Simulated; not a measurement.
Born–Oppenheimer molecular dynamics of C₂H₄SSeSi (9 atoms, charge 0, multiplicity 1). It starts at the highest image of a converged band. Of that band: Neighbouring images differ by up to 2.2 eV, so the band resolves the path poorly. A vibrational analysis at the climbing image gives one clearly imaginary mode, 1155i cm⁻¹: a first-order saddle point.

These are results of an electronic-structure code, RKS B3LYP-D4/def2-SVP, not measurements.

```json
{
  "ensemble": "NVE (velocity Verlet)",
  "time step": "0.5 fs",
  "steps asked": "167",
  "starting velocities drawn for": "300 K",
  "seed": "6665"
}
```

First frame:

```xyz
9
Properties=species:S:1:pos:R:3
Si -1.036 -0.784 -0.406
C 0.636 -0.048 0.158
S 2.032 -1.095 0.143
C 0.911 1.308 0.219
Se 1.380 2.944 0.222
H -2.155 0.169 -0.138
H -0.915 -1.028 -1.865
H -1.216 -2.043 0.356
H 0.451 0.531 1.293
```

Q: What does the run give?

A: The run went to its last step.

```
steps done                                               : 167
time covered                                             : 83.5 fs
mean temperature over the second half                    : 1330 K
spread of the potential energy over the second half      : 25.2 meV per atom
mean potential energy of the second half above the start : -103.7 meV per atom
```

The conserved energy stayed within 0.39 meV per atom of its start (net change -0.08 meV per atom), so the integration is sound. The system heated up, since it started high on the potential surface and ran downhill. A run of 0.084 ps of so small a system gives no equilibrium averages. The orbitals stay closed-shell, which can raise the energy where a bond breaks towards radicals; this wasn't checked here.

Q: What happens to the structure?

A: The step under study would form C4–H9 and break C2–H9. These pairs go: C4–H9 1.40 → 1.21 Å, C2–H9 1.29 → 2.36 Å. In the last frame they stand as after the step (other bonds may differ from the relaxed reactants and products). It ends as one piece, C2H4SSeSi. Pairs count as bonded within 1.25 times the sum of covalent radii (0.12 Å more for H–H). The details hang on the random start.

Q: How do temperature and energy run in time?

A: 
```json
{"time (fs)": "0.0", "T (K)": "300", "potential energy less start (eV)": "0.000", "conserved less start (meV/atom)": "0.00"}
{"time (fs)": "4.0", "T (K)": "332", "potential energy less start (eV)": "-0.028", "conserved less start (meV/atom)": "0.10"}
{"time (fs)": "8.0", "T (K)": "871", "potential energy less start (eV)": "-0.517", "conserved less start (meV/atom)": "-0.05"}
{"time (fs)": "12.0", "T (K)": "1201", "potential energy less start (eV)": "-0.816", "conserved less start (meV/atom)": "-0.15"}
{"time (fs)": "16.0", "T (K)": "906", "potential energy less start (eV)": "-0.548", "conserved less start (meV/atom)": "0.06"}
{"time (fs)": "20.0", "T (K)": "1229", "potential energy less start (eV)": "-0.841", "conserved less start (meV/atom)": "0.00"}
{"time (fs)": "24.0", "T (K)": "1641", "potential energy less start (eV)": "-1.216", "conserved less start (meV/atom)": "-0.26"}
{"time (fs)": "28.0", "T (K)": "1060", "potential energy less start (eV)": "-0.688", "conserved less start (meV/atom)": "0.01"}
{"time (fs)": "32.0", "T (K)": "654", "potential energy less start (eV)": "-0.320", "conserved less start (meV/atom)": "0.03"}
{"time (fs)": "36.0", "T (K)": "1063", "potential energy less start (eV)": "-0.693", "conserved less start (meV/atom)": "-0.28"}
{"time (fs)": "40.0", "T (K)": "1170", "potential energy less start (eV)": "-0.787", "conserved less start (meV/atom)": "0.02"}
{"time (fs)": "44.0", "T (K)": "1448", "potential energy less start (eV)": "-1.041", "conserved less start (meV/atom)": "-0.22"}
{"time (fs)": "48.0", "T (K)": "1159", "potential energy less start (eV)": "-0.778", "conserved less start (meV/atom)": "-0.09"}
{"time (fs)": "52.0", "T (K)": "1428", "potential energy less start (eV)": "-1.022", "conserved less start (meV/atom)": "-0.06"}
{"time (fs)": "56.0", "T (K)": "1778", "potential energy less start (eV)": "-1.338", "conserved less start (meV/atom)": "-0.07"}
{"time (fs)": "60.0", "T (K)": "1445", "potential energy less start (eV)": "-1.036", "conserved less start (meV/atom)": "-0.01"}
{"time (fs)": "64.0", "T (K)": "1331", "potential energy less start (eV)": "-0.934", "conserved less start (meV/atom)": "-0.06"}
{"time (fs)": "68.0", "T (K)": "1342", "potential energy less start (eV)": "-0.944", "conserved less start (meV/atom)": "-0.14"}
{"time (fs)": "72.0", "T (K)": "907", "potential energy less start (eV)": "-0.548", "conserved less start (meV/atom)": "0.06"}
{"time (fs)": "76.0", "T (K)": "956", "potential energy less start (eV)": "-0.594", "conserved less start (meV/atom)": "-0.08"}
{"time (fs)": "80.0", "T (K)": "1471", "potential energy less start (eV)": "-1.062", "conserved less start (meV/atom)": "-0.24"}
```

Time of the run: 12 min on 2 threads of Intel(R) Xeon(R) Platinum 8259CL CPU @ 2.50GHz (Skylake/Cascade Lake), with other jobs on the host, peak memory 0.31 GiB.
